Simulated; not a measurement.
Values are calculated unless marked as measured or tabulated.
Problem. Species: Db III. Configuration: [Rn] 5f14 6d3 (not the ground configuration). Level of theory: Dirac Kohn-Sham, exchange-only PBE, spin-unpolarised, spherical densities, finite nucleus; open shells fill j = l - 1/2 first; Fermi nuclear charge, rms radius 5.96 fm (estimated from 0.836 A^(1/3) + 0.57 fm) (a radial shooting solver on a logarithmic mesh with Libxc functionals). Some entries of the table are withheld. Estimate them.

| orbital | occ. | eigenvalue (eV) | r(max) (bohr) | <1/r> (bohr^-1) |
|---|---|---|---|---|
| 1s1/2 | 2 | -161090.7 | 0.006218 | 159.1 |
| 2s1/2 | 2 | -31750.06 | 0.03911 | 41.68 |
| 2p1/2 | 2 | (1) | 0.02654 | 41.91 |
| 2p3/2 | 4 | (2) | 0.03734 | 26.61 |
| 3s1/2 | 2 | (3) | 0.1116 | 14.85 |
| 3p1/2 | 2 | -7912.697 | 0.1021 | (4) |
| 3p3/2 | 4 | -6109.303 | 0.1232 | (5) |
| 3d3/2 | 4 | -5421.776 | 0.09369 | 10.65 |
| 3d5/2 | 6 | -5089.836 | 0.09903 | 9.961 |
| 4s1/2 | 2 | -2298.727 | 0.2470 | 6.357 |
| 4p1/2 | 2 | -2089.803 | 0.2417 | 6.262 |
| 4p3/2 | 4 | -1589.675 | 0.2809 | 4.872 |
| 4d3/2 | 4 | -1262.108 | 0.2671 | 4.703 |
| 4d5/2 | 6 | -1176.203 | 0.2777 | 4.459 |
| 4f5/2 | 6 | -744.7688 | 0.2295 | 4.233 |
| 4f7/2 | 8 | -720.2359 | 0.2340 | 4.141 |
| 5s1/2 | 2 | -560.8444 | 0.4976 | 2.911 |
| 5p1/2 | 2 | -471.4165 | 0.5050 | 2.803 |
| 5p3/2 | 4 | -336.1638 | 0.5814 | 2.264 |
| 5d3/2 | 4 | -205.6181 | 0.6088 | 2.049 |
| 5d5/2 | 6 | -185.9102 | 0.6319 | 1.948 |
| 6s1/2 | 2 | -96.8999 | 1.025 | 1.227 |
| 6p1/2 | 2 | -68.5397 | 1.097 | (6) |
| 6p3/2 | 4 | -45.9943 | 1.312 | (7) |
| 5f5/2 | 6 | -38.6466 | 0.7159 | 1.484 |
| 5f7/2 | 8 | -35.3178 | 0.7310 | 1.440 |
| 6d3/2 | 3 | (8) | 1.739 | 0.5827 |
| 6d5/2 | 0 | (9) | 1.853 | 0.5425 |

Solution. 
(1) 2p1/2 eigenvalue (eV): -30829.77
(2) 2p3/2 eigenvalue (eV): -23258.09
(3) 3s1/2 eigenvalue (eV): -8351.152
(4) 3p1/2 <1/r> (bohr^-1): 14.82
(5) 3p3/2 <1/r> (bohr^-1): 10.75
(6) 6p1/2 <1/r> (bohr^-1): 1.105
(7) 6p3/2 <1/r> (bohr^-1): 0.8694
(8) 6d3/2 eigenvalue (eV): -17.0789
(9) 6d5/2 eigenvalue (eV): -15.7467

Timing: the calculation behind this took 0.18 s on one thread (processor not recorded).
